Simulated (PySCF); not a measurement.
Br$_{3}$Pb (SMILES [Br][Pb-]([Br])[Br]), charge -1, singlet, at a GFN2-xTB geometry (such geometries of metal compounds can be far from the true shape) (core potentials on Pb).

PySCF was given this input:
```python
from pyscf import gto, scf, dft

mol = gto.M(
    atom='''
Pb    0.00381371   -0.00015158    0.64375725
Br    0.60057734   -2.35520043   -0.50687391
Br    1.73497476    1.70048433   -0.51263926
Br   -2.34448708    0.65507125   -0.48871810
''',
    basis='def2-tzvp',
    ecp={'Pb': 'def2-tzvp'},
    charge=-1,
    verbose=4,
)

mf = dft.RKS(mol)
mf.xc = 'b3lyp'
mf = mf.density_fit(auxbasis='def2-universal-jkfit')
mf.kernel()
```

### Question
Predict the nuclear repulsion energy from DF-B3LYP/def2-TZVP in PySCF.

### Answer
916.5127 Eh

### Question
Predict the total energy from DF-B3LYP/def2-TZVP.

### Answer
-7915.7797 Eh

### Question
What is the computed HOMO-LUMO gap (DF-B3LYP/def2-TZVP)?

### Answer
5.01 eV

### Question
Predict the HOMO energy from DF-B3LYP/def2-TZVP.

### Answer
-2.73 eV
